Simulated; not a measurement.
Reaction (formal exchange of groups at the Sn–Si bond): `C[Si](F)(F)[SnH3]` + ethanol → `C[CH2][SnH3]` + `C[Si](O)(F)F`

Program: an electronic-structure code. Geometries: PBE0-D4/def2-TZVP. ΔE: electronic, gas phase. CBS: MP2 limit from def2 TZ/QZ plus the TZ coupled-cluster correction, frozen cores. DFT in def2-TZVPP. Elements past krypton have def2 core potentials. For Sn outer-core shells are correlated without core-valence functions, which leaves a few kJ/mol of doubt a bond. One conformer a species, not always the lowest.

(1) Is it downhill or uphill in electronic energy at CCSD(T)/CBS, and by how much? (Estimate.)

(2) What do these levels give: PBE-D4, HF/def2-TZVPP, MP2/def2-TZVPP, CCSD/def2-TZVPP, CCSD(T)/def2-TZVPP, MP2/CBS(def2)? (An estimate is asked.)

Largest T1 diagnostic among the species: 0.013.

Answers

(1) The calculation gave: Downhill: ΔE = -174.8 kJ/mol.

(2) The program gave: PBE-D4 -146.5, HF/def2-TZVPP -176.2, MP2/def2-TZVPP -187.1, CCSD/def2-TZVPP -177.0, CCSD(T)/def2-TZVPP -176.3, MP2/CBS(def2) -185.6 kJ/mol.

From PBE to PBE0 (25 % exact exchange), in def2-TZVPP and without D4, ΔE moves by −9.4 kJ/mol.

Wall-clock times of runs on species here (9 to 11 atoms): PBE-D4/def2-TZVPP single point (4 runs), 1.6 to 4.3 s each; PBE0-D4/def2-TZVP vibrational analysis (3 runs), 63 to 83 s each. They ran on 2 to 4 threads of various AMD EPYC and Arm Neoverse processors (where recorded). Some hosts were shared with other jobs. The program was a development build.
